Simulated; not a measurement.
Molecular dynamics of Si16H8S

The input (input.yaml):

```yaml
accuracy: low
crystal:
  lattice:
    - [7.67918, 0.0, 0.0]
    - [3.83959, 6.650365, 0.0]
    - [0.0, 0.0, 21.868765]
  atoms:
    - { symbol: H, position: [0.1666667, 0.1666667, 0.0457273] }
    - { symbol: H, position: [0.6666667, 0.1666667, 0.0457273] }
    - { symbol: H, position: [0.1666667, 0.6666667, 0.0457273] }
    - { symbol: H, position: [0.6666667, 0.6666667, 0.0457273] }
    - { symbol: Si, position: [0.1666667, 0.1666667, 0.1143183] }
    - { symbol: Si, position: [0.6666667, 0.1666667, 0.1143183] }
    - { symbol: Si, position: [0.1666667, 0.6666667, 0.1143183] }
    - { symbol: Si, position: [0.6666667, 0.6666667, 0.1143183] }
    - { symbol: Si, position: [-0.1666667, 0.3333333, 0.1501572] }
    - { symbol: Si, position: [0.3333333, 0.3333333, 0.1501572] }
    - { symbol: Si, position: [-0.1666667, 0.8333333, 0.1501572] }
    - { symbol: Si, position: [0.3333333, 0.8333333, 0.1501572] }
    - { symbol: Si, position: [-0.1666667, 0.3333333, 0.257674] }
    - { symbol: Si, position: [0.3333333, 0.3333333, 0.257674] }
    - { symbol: Si, position: [-0.1666667, 0.8333333, 0.257674] }
    - { symbol: Si, position: [0.3333333, 0.8333333, 0.257674] }
    - { symbol: Si, position: [0.0, 0.0, 0.2935129] }
    - { symbol: Si, position: [0.5, 0.0, 0.2935129] }
    - { symbol: Si, position: [0.0, 0.5, 0.2935129] }
    - { symbol: Si, position: [0.5, 0.5, 0.2935129] }
    - { symbol: H, position: [0.0, 0.5, 0.3598175] }
    - { symbol: H, position: [0.5, 0.5, 0.3598175] }
    - { symbol: S, position: [0.3238783, 0.1745459, 0.4720478] }
    - { symbol: H, position: [0.4428504, 0.2531746, 0.4811933] }
    - { symbol: H, position: [0.1559488, 0.3509296, 0.4811933] }
basis:
  ecutwfc: 420.0
kpoints:
  mp_grid: { grid: [2, 2, 1] }
hamiltonian:
  xc: pbesol
  pseudopotentials: { kind: paw, paw: { folder: soft_1 } }
scf:
  occupations: { method: fermi_dirac, width: 0.002 }
  lower_state_search: "off"
  max_iter: 74
md:
  timestep: 0.5
  n_steps: 200
  ensemble: nve
  initial_velocities: zero
  seed: 356491
  initial_site_velocities:
    - { site: 22, velocity: [0.004837, 0.0, -0.005765] }
    - { site: 23, velocity: [0.004837, 0.0, -0.005765] }
    - { site: 24, velocity: [0.004837, 0.0, -0.005765] }
  constraints: [{ sites: [0, 1, 2, 3, 4, 5, 6, 7] }]
```

Command:

```bash
$ dft run input.yaml --threads 1 --pin off --max-ram 3072MiB --backend cpu --events-out ev --progress --plain --runs-dir out
```

It starts from an unrelaxed structure (largest force component 1.25 eV/Å).

Output, in part (step lines):

```
md step     0: t =     0.00 fs  T =    45.5 K  F+E_penalty+E_count = -10949.31403393 eV  E_kin = 0.100004 eV  conserved = -10949.21402987 eV  (37 SCF iters)
md step     1: t =     0.50 fs  T =    47.0 K  F+E_penalty+E_count = -10949.31728360 eV  E_kin = 0.103216 eV  conserved = -10949.21406711 eV  (13 SCF iters)
md step     2: t =     1.00 fs  T =    50.8 K  F+E_penalty+E_count = -10949.32590435 eV  E_kin = 0.111735 eV  conserved = -10949.21416963 eV  (15 SCF iters)
md step     3: t =     1.50 fs  T =    56.4 K  F+E_penalty+E_count = -10949.33827950 eV  E_kin = 0.123967 eV  conserved = -10949.21431231 eV  (16 SCF iters)
md step     4: t =     2.00 fs  T =    62.7 K  F+E_penalty+E_count = -10949.35214835 eV  E_kin = 0.137686 eV  conserved = -10949.21446222 eV  (16 SCF iters)
md step     5: t =     2.50 fs  T =    68.5 K  F+E_penalty+E_count = -10949.36511572 eV  E_kin = 0.150528 eV  conserved = -10949.21458794 eV  (3 SCF iters)
md step     6: t =     3.00 fs  T =    73.0 K  F+E_penalty+E_count = -10949.37514119 eV  E_kin = 0.160474 eV  conserved = -10949.21466748 eV  (3 SCF iters)
md step     7: t =     3.50 fs  T =    75.6 K  F+E_penalty+E_count = -10949.38089236 eV  E_kin = 0.166201 eV  conserved = -10949.21469157 eV  (4 SCF iters)
[... lines left out ...]
md step   200: t =   100.00 fs  T =   202.9 K  F+E_penalty+E_count = -10949.66049673 eV  E_kin = 0.445822 eV  conserved = -10949.21467469 eV  (15 SCF iters)
```

The steps, from the saved trajectory:

```
time (fs)  T (K)  potential energy less start (eV)  conserved less start (meV/atom)
      0.0     46                             0.000                             0.00
      3.0     73                            -0.061                            -0.03
      6.0     64                            -0.041                            -0.01
      9.0     65                            -0.043                            -0.01
     12.0     91                            -0.101                            -0.02
     15.0     79                            -0.074                            -0.01
     18.0     94                            -0.106                            -0.02
     21.0    104                            -0.130                            -0.02
     24.0     87                            -0.091                            -0.01
     27.0    107                            -0.136                            -0.02
     30.0    102                            -0.124                            -0.02
     33.0     92                            -0.102                            -0.01
     36.0    114                            -0.152                            -0.03
     39.0     93                            -0.105                            -0.01
     42.0    105                            -0.131                            -0.01
     45.0    119                            -0.163                            -0.02
     48.0    105                            -0.131                             0.00
     51.0    131                            -0.189                            -0.02
     54.0    129                            -0.183                            -0.01
     57.0    122                            -0.169                            -0.01
     60.0    151                            -0.232                            -0.03
     63.0    134                            -0.194                            -0.01
     66.0    146                            -0.221                            -0.02
     69.0    154                            -0.238                            -0.02
     72.0    137                            -0.201                            -0.01
     75.0    159                            -0.250                            -0.02
     78.0    161                            -0.254                            -0.02
     81.0    154                            -0.238                            -0.01
     84.0    179                            -0.294                            -0.02
     87.0    165                            -0.262                            -0.01
     90.0    173                            -0.281                            -0.01
     93.0    193                            -0.325                            -0.03
     96.0    171                            -0.276                             0.00
     99.0    198                            -0.336                            -0.02
```

The run went to its last step. The conserved energy stayed within 0.027 meV per atom of its start (net change -0.026 meV per atom), so the integration is sound. A run of 0.1 ps of so small a system gives no equilibrium averages. The smearing is very narrow for this mesh. Limits of this set-up: coarse k mesh, thin slab, slab without dipole correction, no dispersion correction for a molecule that may bind weakly, PAW files made for another functional, low accuracy level.

Mean squared displacements from the first frame to the last: H 0.74 Å², Si 0.02 Å², S 0.73 Å².

Last frame:

```xyz
25
Lattice="7.6792 0.0000 0.0000 3.8396 6.6504 0.0000 0.0000 0.0000 21.8688" Properties=species:S:1:pos:R:3
H 1.920 1.108 1.000
H 5.759 1.108 1.000
H 3.840 4.434 1.000
H 7.679 4.434 1.000
Si 1.920 1.108 2.500
Si 5.759 1.108 2.500
Si 3.840 4.434 2.500
Si 7.679 4.434 2.500
Si -0.001 2.234 3.183
Si 3.832 2.226 3.197
Si 1.906 5.530 3.178
Si 5.774 5.536 3.284
Si -0.010 2.192 5.530
Si 3.841 2.269 5.565
Si 1.973 5.482 5.541
Si 5.700 5.511 5.664
Si -0.034 0.005 6.344
Si 3.852 -0.017 5.952
Si 1.887 3.289 6.354
Si 5.785 3.286 6.388
H 1.893 3.324 7.862
H 5.776 3.233 7.894
S 3.659 1.110 9.632
H 4.812 1.469 9.029
H 2.969 1.909 8.780
```

The run took 15 min on 1 thread of AMD EPYC 9B45 (Zen 5), on a shared host, peak memory 1.3 GiB.
